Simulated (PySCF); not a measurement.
Trends in electronic spectra. Method: TDDFT B3LYP/def2-SVPD, vertical, gas phase, core orbitals frozen in the response in PySCF. Geometries: PBE0-D3(BJ)/def2-SVP; one conformer of each isolated species. Triplets are in the Tamm–Dancoff approximation. Relativistic effects are left out although some hold elements past zinc.

Problem. Rank by computed LUMO energy, lowest first.
A. `CC#C[C@@]1(CC)CCOC=C1F`
B. `CO[C@H]1CO1`
C. `CCNC(C)C`
D. `Fc1ccc(F)cc1`
E. `C[N](C)[GeH2][GeH2][GeH3]`

Solution. D (-1.11 eV), E (-0.49 eV), A (0.17 eV), C (0.45 eV), B (0.59 eV).

```json
{"SMILES": "Fc1ccc(F)cc1", "LUMO (eV)": "-1.11", "S1 (eV)": "5.15", "first f ≥ 0.01 (nm)": "241", "T1 (eV)": "4.13", "α (au)": "68.2", "S1 mainly": "H→L (80%)"}
{"SMILES": "C[N](C)[GeH2][GeH2][GeH3]", "LUMO (eV)": "-0.49", "S1 (eV)": "4.63", "first f ≥ 0.01 (nm)": "268", "T1 (eV)": "4.42", "α (au)": "138.7", "S1 mainly": "H→L (84%)"}
{"SMILES": "CC#C[C@@]1(CC)CCOC=C1F", "LUMO (eV)": "0.17", "S1 (eV)": "5.55", "first f ≥ 0.01 (nm)": "223", "T1 (eV)": "4.08", "α (au)": "121.4", "S1 mainly": "H→L (88%)"}
{"SMILES": "CCNC(C)C", "LUMO (eV)": "0.45", "S1 (eV)": "5.70", "first f ≥ 0.01 (nm)": "196", "T1 (eV)": "5.52", "α (au)": "75.0", "S1 mainly": "H→L (96%)"}
{"SMILES": "CO[C@H]1CO1", "LUMO (eV)": "0.59", "S1 (eV)": "7.51", "first f ≥ 0.01 (nm)": "160", "T1 (eV)": "7.42", "α (au)": "45.4", "S1 mainly": "H→L (90%)"}
```

H and L stand for HOMO and LUMO.

Timing: 5 timed runs behind this (TDDFT B3LYP/def2-SVPD; inputs of 11 to 25 atoms) took 48 s to 3.2 min of wall time each (median 81 s), on 1 to 2 threads of Intel Xeon 6975P-C or Intel Xeon at 2.7 GHz (where recorded). Some hosts were shared with other jobs.
